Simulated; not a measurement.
Reaction (formal exchange of groups at the Si–N bond): `BN([SiH2][SiH3])[SiH2]Cl` + `C[Si](O)(O)Cl` → `O[Si](O)(Cl)C[SiH2]Cl` + `BN[SiH2][SiH3]`

Calculated with an electronic-structure code (gas phase, PBE0-D4/def2-TZVP geometries, no zero-point term in ΔE). CCSD(T)/CBS adds triple-zeta CCSD(T) − MP2 to the extrapolated MP2 energy (def2 sets, frozen cores). Functionals use def2-TZVPP. One conformer a species, not always the lowest.

`BN([SiH2][SiH3])[SiH2]Cl`:

Cartesian coordinates in Å:
```
B 0.557 1.574 -1.042
N 0.582 0.206 -0.696
Si 0.651 -0.233 1.017
Si -1.411 0.138 2.058
Si 0.495 -1.028 -1.912
Cl -1.224 -2.125 -1.647
H 0.618 2.399 -0.172
H 0.479 1.903 -2.191
H 1.010 -1.677 1.078
H 1.732 0.553 1.666
H -1.305 -0.173 3.509
H -1.803 1.564 1.897
H -2.454 -0.725 1.446
H 1.620 -1.977 -1.765
H 0.454 -0.400 -3.247
```

`C[Si](O)(O)Cl`:

```xyz
10

C     0.385   -1.355    0.152
Si   -0.098    0.418    0.064
O     0.055    1.075   -1.427
O    -1.652    0.523    0.535
Cl    1.119    1.528    1.318
H     1.437   -1.483   -0.111
H    -0.221   -1.940   -0.543
H     0.231   -1.745    1.160
H     0.834    1.605   -1.599
H    -2.089    1.373    0.450
```

`O[Si](O)(Cl)C[SiH2]Cl`:

```xyz
13

O     0.830    1.420    2.048
Si    0.823    0.520    0.696
O     1.720   -0.812    0.965
Cl    1.658    1.579   -0.867
C    -0.936    0.150    0.262
Si   -1.232   -0.616   -1.406
Cl    0.118   -2.160   -1.717
H     1.678    1.635    2.442
H     1.805   -1.431    0.235
H    -1.506    1.087    0.295
H    -1.340   -0.508    1.039
H    -1.037    0.359   -2.500
H    -2.580   -1.224   -1.493
```

`BN[SiH2][SiH3]`:

Cartesian coordinates in Å:
```
B 2.282 -0.608 -0.004
N 1.235 0.261 0.320
Si -0.174 0.617 -0.657
Si -2.131 -0.148 0.382
H 2.262 -1.173 -1.060
H 3.176 -0.773 0.777
H 1.285 0.714 1.222
H -0.282 2.089 -0.861
H 0.026 -0.045 -1.970
H -2.106 -1.629 0.520
H -2.248 0.450 1.742
H -3.328 0.245 -0.410
```

| level | ΔE (kcal/mol) |
| --- | --- |
| PBE | 7.5 |
| MP2/def2-QZVPP | 10.4 |
| HF/CBS(def2) | 11.5 |
| CCSD/CBS(def2) | 10.0 |

(1) What does CCSD(T)/CBS give? (Estimate.)

Largest T1 diagnostic among the species: 0.013.

Results:

(1) The program gave: +9.8 kcal/mol. The listed levels differ from it by -2.3, 0.6, 1.7, 0.2 kcal/mol.

In def2-TZVPP, CCSD(T) changes the Hartree–Fock value by −1.4 kcal/mol (the triples alone add −0.1 kcal/mol) and MP2 changes it by −0.9 kcal/mol.

CCSD(T)/CBS has its own doubt, a few kJ/mol and more with outer-core shells, so smaller differences from it don't rank the levels.

Wall-clock times of runs on species here (10 to 15 atoms): PBE0-D4/def2-TZVPP single point (4 runs), 1.1 to 6.5 s each on 2 to 4 threads, plus one NVIDIA H100 GPU for 2 of the runs; MP2/def2-QZVPP single point (4 runs), 7 to 17 s each on 2 to 4 threads, plus one NVIDIA H100 GPU for 2 of the runs; CCSD(T)/def2-TZVPP single point (4 runs), 21 to 89 s each on 2 to 4 threads, plus one NVIDIA H100 GPU for 2 of the runs; PBE0-D4/def2-TZVP relaxation (4 runs), 12 to 71 s each on 2 to 4 threads, plus one NVIDIA H100 GPU for 2 of the runs; PBE0-D4/def2-TZVP vibrational analysis (2 runs), 60 s to 2 min each on 4 threads. They ran on various AMD EPYC and Arm Neoverse processors. The hosts and some GPUs were shared, and the program was a development build.
